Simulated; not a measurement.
Q: These are the eigenvalues of the occupied orbitals of an atom or ion with whole-number occupations (eV). Method: scalar-relativistic Kohn-Sham, LDA (Slater exchange, VWN5 correlation), spin-polarised, spherical densities, point nucleus; computed with a radial shooting solver on a logarithmic mesh with Libxc functionals.

1s: -193652.5
2s: -39436.82
2p: -29373.45
3s: -10554.22
3p: -7876.628
3d: -6302.445
4s: -3007.360
4p: -2143.760
4d: -1545.293
4f: -989.1063
5s: -776.6099
5p: -489.2658
5d: -271.4557
6s: -137.9469
5f: -72.5382
6p: -61.3814
7s: -9.7261
6d: -8.2609

Which element is it, and in what charge state? The configuration may be excited. Open shells, if any, are filled with parallel spins first.

A: Z = 112, copernicium, charge 0: Cn in [Rn] 5f14 6d10 7s2. The list shows which subshells hold electrons but not how many an open one holds; the 1s level, -7116.6 hartree, gives Z - s = 119.3 by -(Z - s)^2/2, which with screening and relativity narrows Z to a few neighbours, and the depths of the outer levels then fix element, charge and occupations together.

The run behind this took 0.57 s of wall time on one thread (processor not recorded).
